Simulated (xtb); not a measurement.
C$_{2}$H$_{3}$, charge +1, singlet, geometry from GFN2-xTB (a state made from the parent by changing its charge); xtb with GFN0-xTB.

Input for xtb:
```
$ xtb mol.xyz --gfn 0 --chrg 1 --json

# file mol.xyz
5

C      0.67175105    -0.09177650     0.01549365
C     -0.55011152     0.07515777    -0.01268809
H      1.73358218    -0.23684682     0.03998434
H     -1.11487650     1.01897035    -0.05483287
H     -1.34854289    -0.68241113    -0.00198485
```

It wrote (shortened):

```
   ID    Z sym.   atoms
    1    6 C      1, 2
    2    1 H      3-5

           -------------------------------------------------
          |                Calculation Setup                |
           -------------------------------------------------

           -------------------------------------------------
          |                 G F N 0 - x T B                 |
           -------------------------------------------------

          ...................................................
          :                      SETUP                      :
          :.................................................:
          :  # basis functions                  14          :
          :  # atomic orbitals                  14          :
          :  # shells                           10          :
          :  # electrons                        10          :
          :  electronic temp.          300.0000000     K    :
          :  accuracy                    1.0000000          :
          :  -> integral cutoff          0.2500000E+02      :
          :  -> integral neglect         0.1000000E-07      :
          ...................................................

         :::::::::::::::::::::::::::::::::::::::::::::::::::::
         ::                     SUMMARY                     ::
         :::::::::::::::::::::::::::::::::::::::::::::::::::::
         :: total energy              -4.017465517468 Eh    ::
         :: gradient norm              0.052603695270 Eh/a0 ::
         :: HOMO-LUMO gap              3.052345232039 eV    ::
         ::.................................................::
         :: H0 energy                 -5.584104146965 Eh    ::
         :: repulsion energy           0.144105211859 Eh    ::
         :: electrostat energy         1.422858963912 Eh    ::
         :: -> Gsolv                   0.000000000000 Eh    ::
         ::    -> Gsasa                0.000000000000 Eh    ::
         ::    -> Gshift               0.000000000000 Eh    ::
         :: dispersion energy         -0.000325546274 Eh    ::
         :: short-range corr.          0.000000000000 Eh    ::
         :: add. restraining           0.000000000000 Eh    ::
         :: total charge               1.000000000000 e     ::
         :::::::::::::::::::::::::::::::::::::::::::::::::::::

           -------------------------------------------------
          |                Property Printout                |
           -------------------------------------------------

    * Orbital Energies and Occupations

         #    Occupation            Energy/Eh            Energy/eV
      -------------------------------------------------------------
         1        2.0000           -0.6476801             -17.6243
         2        2.0000           -0.6066187             -16.5069
         3        2.0000           -0.5419096             -14.7461
         4        2.0000           -0.5350719             -14.5600
         5        2.0000           -0.4607718             -12.5382 (HOMO)
         6                         -0.3486002              -9.4859 (LUMO)
         7                         -0.2266416              -6.1672
         8                         -0.1511504              -4.1130
         9                         -0.1069017              -2.9089
        10                         -0.0907164              -2.4685
        11                          0.1067680               2.9053
        12                          0.2729668               7.4278
        13                          0.3384539               9.2098
        14                          1.0582051              28.7952
      -------------------------------------------------------------
                  HL-Gap            0.1121716 Eh            3.0523 eV
             Fermi-level            0.0000000 Eh            0.0000 eV

     #   Z          covCN         q      C6AA      α(0)
     1   6 C        1.907     0.080    29.594     8.776
     2   6 C        2.827    -0.049    30.800     9.065
     3   1 H        0.926     0.346     0.588     1.199
     4   1 H        0.923     0.311     0.676     1.286
     5   1 H        0.923     0.311     0.676     1.286

 Mol. C6AA /au·bohr⁶  :        179.525527
 Mol. C8AA /au·bohr⁸  :       4553.049493
 Mol. α(0) /au        :         21.610766

Wiberg/Mayer (AO) data.
largest (>0.10) Wiberg bond orders for each atom

 ---------------------------------------------------------------------------
     #   Z sym  total        # sym  WBO       # sym  WBO       # sym  WBO
 ---------------------------------------------------------------------------
     1   6 C    3.406 --     2 C    2.251     3 H    0.971
     2   6 C    3.986 --     1 C    2.251     4 H    0.864     5 H    0.864
     3   1 H    0.988 --     1 C    0.971
     4   1 H    0.981 --     2 C    0.864
     5   1 H    0.981 --     2 C    0.864
 ---------------------------------------------------------------------------

Topologies differ in total number of bonds
Writing topology from bond orders to xtbtopo.mol

 dipole moment from electron density (au)
     X       Y       Z
   0.4585  -0.0626   0.0106  total (Debye):    1.176

           -------------------------------------------------
          | TOTAL ENERGY               -4.017465517468 Eh   |
          | GRADIENT NORM               0.052603695270 Eh/α |
          | HOMO-LUMO GAP               3.052345232039 eV   |
           -------------------------------------------------

normal termination of xtb
```
